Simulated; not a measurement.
Ag2+, 45 electrons, occupied as [Kr] 4d9 (the NIST ground configuration).

All-electron calculation, scalar-relativistic Kohn-Sham, LDA (Slater exchange, Perdew-Wang correlation), spin-polarised, spherical densities, finite nucleus; open shells are filled with parallel spins first (spin-orbit coupling, left out, can overturn this in heavy ions); Fermi nuclear charge, rms radius 4.5454 fm. Program: a radial shooting solver on a logarithmic mesh with Libxc functionals.

Energy parts (Ry):
| part | energy |
|---|---|
| total | -10619.82248 |
| kinetic | 11029.49600 |
| electron-nucleus | -25605.52444 |
| Hartree | 4243.11126 |
| exchange-correlation | -286.90530 |

Orbitals (lengths in bohr, moments of r in powers of bohr):
orbital  occ.  eigenvalue (Ry)   <1/r>
1s up       1        -1861.026   49.38
1s down     1        -1861.026   49.38
2s up       1        -275.5174   11.22
2s down     1        -275.5035   11.22
2p up       3        -247.4756   10.84
2p down     3        -247.4646   10.84
3s up       1        -51.84616   3.938
3s down     1        -51.83651   3.938
3p up       3        -42.63496   3.754
3p down     3        -42.62449   3.754
3d up       5        -28.06074   3.529
3d down     5        -28.04690   3.529
4s up       1         -8.67165   1.521
4s down     1         -8.61975   1.522
4p up       3         -5.98648   1.368
4p down     3         -5.93374   1.368
4d up       5         -2.16611   1.025
4d down     4         -2.11695   1.022
5s up       0         -1.56310  0.5157
5s down     0         -1.54152  0.5116
5p up       0         -1.07095  0.4234
5p down     0         -1.05678  0.4192
5d up       0         -0.51060  0.2702
5d down     0         -0.50635  0.2677
4f up       0         -0.28081  0.1640
4f down     0         -0.27976  0.1621

The highest occupied level is 4d down at -28.803 eV. The density falls to 0.001 e/bohr^3 at r = 3.30 bohr. The electron density at the nucleus is 1.487e+05 e/bohr^3 (large components only).

The run behind this took 0.23 s on one thread (processor not recorded).
